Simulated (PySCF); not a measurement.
## How a change of structure moves an absorption spectrum

Level of theory: TDDFT PBE0/def2-SVPD, vertical, gas phase, core orbitals frozen in the response in PySCF 2.14.0, density-fitted response routines. Geometries: GFN2-xTB; one conformer of each isolated species. Triplets are in the Tamm–Dancoff approximation. 'Strongest' means the level of largest summed f among the lowest 8 singlets; it needn't be the same kind of state in each.

Parent: `C1[C@H]([SiH3])C=C1Cl`, with lowest singlet excitation energy 6.25 eV, energy of the strongest computed level 6.25 eV, HOMO energy -7.03 eV, oscillator strength of the strongest level 0.20, LUMO energy -0.12 eV. Its spectrum: 198 nm (f 0.202); 194 nm (f 0.057); 185 nm (f 0.001); 176 nm (f 0.009); 174 nm (f 0.011).

Shifts from the parent:

```tsv
change	SMILES	Δ S1 (eV)	Δ strongest (eV)	Δ HOMO (eV)	Δ f (strongest)	Δ LUMO (eV)
SiH2 inserted into a Si-C bond	[SiH3][SiH2][C@H]1C=C(Cl)C1	-0.44	-0.27	-0.03	-0.07	-0.20
H on C replaced by CN	N#C[C@@]1([SiH3])C=C(Cl)C1	+0.02	+0.02	-0.69	+0.03	-0.67
terminal Cl group replaced by H	[SiH3][C@@H]1C=CC1	+0.36	+0.47	-0.08	-0.03	+0.35
C replaced by Si	[SiH3][Si@@H]1C=C(Cl)C1	-0.76	+0.62	-0.37	-0.04	-0.65
H on Si replaced by PH2	P[SiH2][C@H]1C=C(Cl)C1	-0.06	-0.06	-0.05	0.00	-0.09
S inserted into a C-C bond	[SiH3][C@@H]1C=C(Cl)SC1	-1.63	-1.34	+0.94	-0.09	-0.25
NH inserted into a Si-C bond	[SiH3]N[C@@H]1C=C(Cl)C1	-0.93	+0.20	+0.14	-0.03	-0.18
```

(1) Predict the same shifts for this change: SiH2 inserted into a C-C bond (`[SiH3][C@H]1CC(Cl)=C[SiH2]1`).

Answers

(1) Δ lowest singlet excitation energy -0.03 eV, Δ energy of the strongest computed level -0.03 eV, Δ HOMO energy -0.43 eV, Δ oscillator strength of the strongest level -0.04, Δ LUMO energy -0.41 eV. Spectrum: 199 nm (f 0.163); 196 nm (f 0.001); 192 nm (f 0.046); 185 nm (f 0.013); 177 nm (f 0.003). S1 falls most with S inserted into a C-C bond (-1.63 eV), and it rises most with terminal Cl group replaced by H (+0.36 eV). S1 is simply the lowest singlet of each species and needn't be the same kind of state throughout. Over these 8 changes the shifts of S1 and of the HOMO–LUMO gap correlate with r = 0.96.

Lowest levels of each derivative:
- `[SiH3][SiH2][C@H]1C=C(Cl)C1`: 5.81 eV (f 0.007); 5.98 eV (f 0.135); 6.38 eV (f 0.054)
- `N#C[C@@]1([SiH3])C=C(Cl)C1`: 6.27 eV (f 0.236); 6.52 eV (f 0.018); 6.77 eV (f 0.006)
- `[SiH3][C@@H]1C=CC1`: 6.61 eV (f 0.010); 6.72 eV (f 0.174); 7.23 eV (f 0.008)
- `[SiH3][Si@@H]1C=C(Cl)C1`: 5.49 eV (f 0.005); 5.99 eV (f 0.045); 6.23 eV (f 0.071)
- `P[SiH2][C@H]1C=C(Cl)C1`: 6.19 eV (f 0.201); 6.28 eV (f 0.058); 6.42 eV (f 0.011)
- `[SiH3][C@@H]1C=C(Cl)SC1`: 4.62 eV (f 0.012); 4.91 eV (f 0.114); 5.22 eV (f 0.016)
- `[SiH3]N[C@@H]1C=C(Cl)C1`: 5.32 eV (f 0.013); 6.05 eV (f 0.004); 6.45 eV (f 0.176)
- `[SiH3][C@H]1CC(Cl)=C[SiH2]1`: 6.22 eV (f 0.163); 6.33 eV (f 0.001); 6.46 eV (f 0.046)

Run times: 9 timed runs behind this (TDDFT PBE0/def2-SVPD; inputs of 13 to 16 atoms) needed 40 to 93 s of wall time each (median 54 s), on one thread of various Arm Neoverse and Intel Xeon processors. The hosts were shared, so the times are rough.
